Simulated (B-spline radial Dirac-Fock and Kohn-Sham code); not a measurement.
Energy-loss ionisation edge M3 of Ra

System: atomic radium, configuration [Rn] 7s2. Model: the first Born approximation with generalised oscillator strengths from a Dirac-Hartree-Slater potential (longitudinal and transverse terms; continuum final states only, so no white lines or fine structure). Program: a radial atomic solver. The edge is taken at 3792.0 eV (tabulated value).

Edge shape dσ/dE in barn per eV:

```csv
E − edge (eV),"80 kV, 20 mrad","80 kV, 50 mrad","120 kV, 5 mrad"
1,0.159,0.659,0.0168
3,0.107,0.377,0.0125
6,0.0990,0.342,0.0117
10,0.0974,0.336,0.0115
15,0.0971,0.334,0.0115
20,0.0962,0.331,0.0114
30,0.0940,0.323,0.0111
40,0.0926,0.319,0.0110
50,0.0918,0.316,0.0109
65,0.0905,0.311,0.0107
80,0.0889,0.306,0.0105
100,0.0870,0.300,0.0103
125,0.0847,0.293,0.00999
150,0.0823,0.286,0.00970
200,0.0780,0.273,0.00916
250,0.0739,0.260,0.00865
300,0.0700,0.248,0.00817
```

For the first setting the maximum lies 1 eV above the edge. The intensity 300 eV above the edge is 44 % of the maximum.

Values without a named source are computed, but for edge energies of neutral atoms, which are taken from tables.
